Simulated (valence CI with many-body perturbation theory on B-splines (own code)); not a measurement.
## Level structure of Ra39+

Method: valence CI with perturbative core correlation (CI+MBPT): three valence electrons over a frozen Dirac-Fock core [Kr] 4d10, a basis of 8 s, 8 p, 9 d, 9 f, 6 g, 3 h, 2 i functions for each j, with the one-electron correlation potential Σ1 (screened to all orders), the two-electron term Σ2, the three-electron term Σ3, Breit, model QED; selected single and double excitations, second order for the rest, scaled by the run's own slope (own B-spline code, finite nucleus).

The last digits are not significant, and no measured levels were compared; by estimate large intervals hold to a few tenths of a per cent, small ones and those within an open d or f shell to about a per cent. Core correlation moves these levels by up to 7300 cm⁻¹, and in measured spectra 5 to 20 % of such shifts remained as error; rates that hang on mixing are uncertain with them. Only levels of the ground parity were solved; by the run's estimate the other parity begins above the list, which can be wrong where configurations are misplaced.

Levels 1 to 41 of 41, with energies above the lowest level, (4f5/2^3) J=9/2. "Leading %" is the weight of the configuration and term that name the level; weights of strongly mixed levels are sums over their largest components and can fall short. In the jj column 3d3/2^4 stands for four electrons in 3d with j = 3/2. Lifetimes count E1, E2, E3, M1 and M2 decay at the calculated energies, and are blank where another channel may lead or the interval is too uncertain; long ones can be off by a factor of two.

| No. | Configuration | Term | J | E (eV) | Leading % | Leading jj | g | Lifetime |
| --- | --- | --- | --- | --- | --- | --- | --- | --- |
| 1 | 4f3 | 4I° | 9/2 | 0.000 | 67 | 4f5/2^3 (95 %) | 0.794 |  |
| 2 | 4f3 | 4F° | 3/2 | 6.480 | 41 | 4f5/2^3 (94 %) | 0.758 |  |
| 3 | 4f3 | 4I° | 11/2 | 9.421 | 90 | 4f5/2^2 4f7/2 (98 %) | 0.973 | 70.8 μs |
| 4 | 4f3 | 4G° | 5/2 | 10.354 | 48 | 4f5/2^3 (89 %) | 0.782 | 14.0 ms |
| 5 | 4f3 | 2G° | 9/2 | 13.128 | 35 | 4f5/2^2 4f7/2 (94 %) | 1.000 | 96.9 μs |
| 6 | 4f3 | 4I° | 13/2 | 14.555 | 56 | 4f5/2^2 4f7/2 (80 %) | 1.035 | 563 μs |
| 7 | 4f3 | 4F° | 5/2 | 15.338 | 64 | 4f5/2^2 4f7/2 (96 %) | 0.964 | 146 μs |
| 8 | 4f3 | 4S° | 3/2 | 15.544 | 42 | 4f5/2^2 4f7/2 (97 %) | 1.346 | 159 μs |
| 9 | 4f3 | 2G° | 7/2 | 15.706 | 53 | 4f5/2^2 4f7/2 (98 %) | 1.005 | 435 μs |
| 10 | 4f3 | 2K° | 15/2 | 17.813 | 44 | 4f5/2^2 4f7/2 (81 %) | 1.063 | 4.03 ms |
| 11 | 4f3 | 4G° | 7/2 | 18.288 | 65 | 4f5/2^2 4f7/2 (93 %) | 1.058 | 121 μs |
| 12 | 4f3 | 4D° | 1/2 | 20.649 | 57 | 4f5/2^2 4f7/2 (98 %) | 0.277 | 125 μs |
| 13 | 4f3 | 2H° | 11/2 | 20.736 | 42 | 4f5/2^2 4f7/2 (88 %) | 1.062 | 493 μs |
| 14 | 4f3 | 4D° | 3/2 | 20.783 | 43 | 4f5/2^2 4f7/2 (88 %) | 1.071 | 235 μs |
| 15 | 4f3 | 4D° | 5/2 | 20.935 | 40 | 4f5/2^2 4f7/2 (94 %) | 1.127 | 105 μs |
| 16 | 4f3 | 4F° | 9/2 | 21.907 | 30 | 4f5/2^2 4f7/2 (65 %) | 1.125 | 359 μs |
| 17 | 4f3 | 2K° | 13/2 | 22.399 | 52 | 4f5/2 4f7/2^2 (82 %) | 1.011 | 42.2 μs |
| 18 | 4f3 | 2H° | 9/2 | 25.326 | 38 | 4f5/2 4f7/2^2 (90 %) | 1.072 | 48.1 μs |
| 19 | 4f3 | 2L° | 15/2 | 25.864 | 50 | 4f5/2 4f7/2^2 (65 %) | 1.065 | 87.4 μs |
| 20 | 4f3 | 4F° | 7/2 | 25.964 | 45 | 4f5/2 4f7/2^2 (97 %) | 1.057 | 55.5 μs |
| 21 | 4f3 | 2H° | 11/2 | 26.447 | 74 | 4f5/2 4f7/2^2 (83 %) | 1.067 | 84.7 μs |
| 22 | 4f3 | 2D° | 3/2 | 27.305 | 34 | 4f5/2 4f7/2^2 (92 %) | 1.241 | 53.4 μs |
| 23 | 4f3 | 2D° | 5/2 | 29.060 | 72 | 4f5/2 4f7/2^2 (96 %) | 1.178 | 75.1 μs |
| 24 | 4f3 | 2H° | 9/2 | 29.917 | 53 | 4f5/2 4f7/2^2 (82 %) | 1.049 | 63.3 μs |
| 25 | 4f3 | 4D° | 7/2 | 30.307 | 77 | 4f5/2 4f7/2^2 (52 %) | 1.337 | 146 μs |
| 26 | 4f3 | 4G° | 11/2 | 30.561 | 46 | 4f5/2 4f7/2^2 (92 %) | 1.112 | 95.9 μs |
| 27 | 4f3 | 2P° | 1/2 | 30.824 | 57 | 4f5/2 4f7/2^2 (98 %) | 0.375 | 88.9 μs |
| 28 | 4f3 | 2I° | 13/2 | 31.706 | 89 | 4f5/2 4f7/2^2 (98 %) | 1.056 | 132 μs |
| 29 | 4f3 | 2L° | 17/2 | 32.496 | 100 | 4f5/2 4f7/2^2 (100 %) | 1.054 | 146 μs |
| 30 | 4f3 | 2D° | 3/2 | 32.579 | 47 | 4f5/2 4f7/2^2 (94 %) | 1.009 | 40.7 μs |
| 31 | 4f3 | 2F° | 5/2 | 34.080 | 51 | 4f5/2 4f7/2^2 (97 %) | 0.999 | 30.0 μs |
| 32 | 4f3 | 2K° | 15/2 | 36.092 | 56 | 4f7/2^3 (82 %) | 1.064 | 38.2 μs |
| 33 | 4f3 | 2G° | 9/2 | 36.463 | 66 | 4f7/2^3 (64 %) | 1.123 | 48.3 μs |
| 34 | 4f3 | 2G° | 7/2 | 38.477 | 47 | 4f5/2 4f7/2^2 (47 %) | 1.032 | 89.2 μs |
| 35 | 4f3 | 2F° | 7/2 | 39.522 | 57 | 4f5/2 4f7/2^2 (83 %) | 1.084 | 73.0 μs |
| 36 | 4f3 | 2G° | 9/2 | 40.285 | 69 | 4f5/2 4f7/2^2 (62 %) | 1.072 | 57.0 μs |
| 37 | 4f3 | 2D° | 3/2 | 40.797 | 47 | 4f7/2^3 (95 %) | 1.079 |  |
| 38 | 4f3 | 2H° | 11/2 | 40.918 | 55 | 4f7/2^3 (89 %) | 1.102 | 35.2 μs |
| 39 | 4f3 | 2D° | 5/2 | 43.217 | 58 | 4f7/2^3 (66 %) | 1.119 | 36.9 μs |
| 40 | 4f3 | 2F° | 5/2 | 53.322 | 93 | 4f5/2 4f7/2^2 (68 %) | 0.879 |  |
| 41 | 4f3 | 2F° | 7/2 | 53.719 | 72 | 4f7/2^3 (76 %) | 1.107 | 20.2 μs |

Where two levels of one J and parity lie close, their mixing, g and order are uncertain.

The ionisation energy to 4f2 3H_4 of the next ion comes out as 1733.9 eV (NIST: 1750 ± 90 eV (theoretical)). All 41 levels together are meant to be complete up to 55.867 eV.

Time and hardware: the calculation behind this took 2.2 min (wall time) on one thread of Intel Xeon at 2.3 GHz. The host was shared with other jobs, which can slow a run.
